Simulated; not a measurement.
Molecule: CH3AlF, net charge 1, singlet state. SMILES: [CH3][Al+][F]
Geometry from a B3LYP-D3(BJ)/def2-TZVP optimisation:
```
C
H 1 1.0918
H 1 1.0918 2 110.24
H 1 1.0918 2 110.24 3 -121.93
Al 1 1.9125 2 108.69 4 -119.03
F 5 1.6058 2 155.43 1 180.00
```
Charge +1, spin multiplicity 1.

Quantity: vertical electron affinity (to the doublet state of charge +0; a negative value means that the extra electron is unbound and the number depends on the basis; each state is the SCF solution reached for its spin), in eV. Conventions: valence correlation only, UHF/UKS for unpaired electrons, spin-orbit terms neglected. Non-relativistic. Anions need diffuse functions: plain sets have none, and the def2-D sets add few, on some elements no p functions. 

```csv
level,program,vertical electron affinity (eV)
SVWN5/def2-TZVPD,unnamed code,[?]
PBE/def2-TZVPD,unnamed code,6.20
BHLYP/def2-TZVPD,unnamed code,6.04
wB97X/def2-TZVPD,unnamed code,5.93
B2PLYP/def2-TZVPD,unnamed code,6.03
RI-MP2/aug-cc-pV(T+d)Z,unnamed code,[?]
```

Problem. Fill in the missing entries.

Solution. 
- SVWN5/def2-TZVPD, vertical electron affinity (eV): 6.32
- RI-MP2/aug-cc-pV(T+d)Z, vertical electron affinity (eV): 5.87
